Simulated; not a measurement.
All-electron atom: Ba I in [Xe] 6s1 6p1 (not the ground configuration). Method: scalar-relativistic Kohn-Sham, SCAN, spin-polarised, spherical densities, finite nucleus; open shells are filled with parallel spins first (spin-orbit coupling, left out, can overturn this in heavy ions); meta-GGA in the generalised Kohn-Sham scheme; Fermi nuclear charge, rms radius 4.8378 fm; computed with a radial shooting solver on a logarithmic mesh with Libxc functionals.

Unscreened Slater integrals over Kohn-Sham orbitals (eV). They are taken over the spin-up orbitals.

integral     value
F0(6p,6p)   4.0945
F2(6p,6p)   2.2468
F0(6p,6s)   4.5073
G1(6p,6s)   2.8376
F0(6p,5p)   5.1906
F2(6p,5p)   1.0516
G0(6p,5p)  0.19199
G2(6p,5p)  0.25226
F0(6p,5s)   5.2450
G1(6p,5s)  0.30498
F0(6s,6s)   5.1485
F0(6s,5p)   6.4008
G1(6s,5p)  0.43564
F0(6s,5s)   6.4861
G0(6s,5s)  0.23256
F0(5p,5p)   12.811
F2(5p,5p)   6.8978
F0(5p,5s)   13.720
G1(5p,5s)   9.1710
F0(5s,5s)   14.907

Derived for the open shells (J is the average intra-shell exchange parameter used in DFT+U). 6p: J = F2/5 = 0.4494 eV.

Time and hardware: the calculation behind this needed 1.5 s of wall time on one thread (processor not recorded).
